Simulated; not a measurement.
Several settings on one geometry of Cd(CN)2 (CdC2N2) (that of the charge 0 singlet, r2SCAN-D4/def2-SVP). The program on 4 threads of Arm Neoverse V2 on a shared host; times are rough.

Cartesian coordinates in Å:
```
Cd 0.007 0.002 0.000
C 0.007 0.013 2.041
N 0.001 0.017 3.207
C -0.001 -0.010 -2.041
N -0.014 -0.021 -3.207
```

Totals from different functionals, basis sets or treatments of relativity can't be compared as stabilities.

DK, ANO-RCC and x2c sets are all-electron and run with scalar relativity unless a key says otherwise. In the def2 sets Cd takes a core potential; there is no spin–orbit coupling. LC-ωPBE has ω = 0.4 bohr⁻¹.

The spins typed aren't always the lowest for that charge.

(1) Give the basis size and estimate the energy, ⟨S²⟩, dipole and time of these runs.

```csv
run,method,charge,state,further keys
1,RKS LC-ωPBE/ANO-RCC-VTZP,0,singlet,forces asked
2,RKS B97/def2-SVPD,0,singlet,scf: {lower_state_search: off}; forces asked
3,UKS ωB97X/def2-SVPD,1,doublet,"final_grid: {core_spheres: 8, valence_spheres: 7, degree: 23}; nuclear_model: gaussian; forces asked"
```

## Answers

(1) 
| run | functions | energy (Eh) | ⟨S²⟩ | dipole (D) | wall time |
| --- | --- | --- | --- | --- | --- |
| 1 | 188 | -5779.1922 | – | 0.04 | 7 s |
| 2 | 114 | -353.2250 | – | 0.04 | 1.6 s |
| 3 | 114 | -352.7792 | 0.76 | – | 41 s |
